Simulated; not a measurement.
The program was given this input:
Input:
```yaml
crystal:
  periodic: [false, false, false]
  atoms:
    - {symbol: Si, position_ang: [-0.27501764, -0.36212192, 0.39020993]}
    - {symbol: H, position_ang: [-0.98090129, -1.29162124, -0.45498644]}
    - {symbol: F, position_ang: [0.53679425, 0.70681423, -0.55643917]}
basis:
  gaussian:
    orbitals: 6-311G__.json
hamiltonian:
  xc: cam_b3lyp
magnetization: {spin_polarized: true, initial_magnetization: 2}
```
The basis file holds 6-311G** in the JSON format of the Basis Set Exchange.

Problem. What does this run give for the <S^2>, total energy?

Solution. The starting magnetization of 2 makes this the triplet, an excited state of HSiF, whose ground state is a singlet.
```yaml
"<S^2>": 2.002
total_energy: -389.8809 Eh
```
